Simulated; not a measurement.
Reaction (cleavage of the Si–B bond): `COB[SiH2][SiH3]` + `[OH][SnH3]` → `[SiH3][SiH2][O][SnH3]` + `BOC`

Program: an electronic-structure code. Geometries: PBE0-D4/def2-TZVP. ΔE: electronic, gas phase. CCSD(T)/CBS is the MP2 limit (def2-TZVPP, def2-QZVPP) plus CCSD(T) − MP2 in def2-TZVPP, frozen cores. DFT in def2-TZVPP. B3LYP here is the variant with VWN-RPA as its local correlation; programs differ in this. Elements past krypton have def2 core potentials. For Sn outer-core shells are correlated without core-valence functions, which leaves a few kJ/mol of doubt a bond. One conformer a species, not always the lowest.

**Question.** Is it downhill or uphill in electronic energy at CCSD(T)/CBS, and by how much? (Estimate.)

**Answer.** Computed: Downhill: ΔE = -115.5 kJ/mol.

**Question.** What do these levels give: PBE-D4, r2SCAN-D4, B3LYP, MP2/def2-TZVPP, CCSD(T)/def2-TZVPP, MP2/CBS(def2)? (Estimate.)

**Answer.** The calculation gave: PBE-D4 -89.6, r2SCAN-D4 -106.7, B3LYP -113.3, MP2/def2-TZVPP -120.7, CCSD(T)/def2-TZVPP -114.1, MP2/CBS(def2) -122.1 kJ/mol.

Largest T1 diagnostic among the species: 0.015.

In def2-TZVPP, CCSD(T) changes the Hartree–Fock value by +27.9 kJ/mol (the triples alone add +3.8 kJ/mol) and MP2 changes it by +21.3 kJ/mol. From PBE to PBE0 (25 % exact exchange), in def2-TZVPP and without D4, ΔE moves by −9.5 kJ/mol.

Wall times of runs on species here (6 to 14 atoms): PBE-D4/def2-TZVPP single point (4 runs), 0.8 to 3 s each; r2SCAN-D4/def2-TZVPP single point (4 runs), 1.5 to 6 s each; MP2/def2-QZVPP single point (3 runs), 5 to 33 s each; CCSD(T)/def2-TZVPP single point (4 runs), 9 s to 16 min each. They ran on 4 threads of Arm Neoverse V1 or Arm Neoverse V2. The hosts were shared, so the times are rough. The program was a development build.
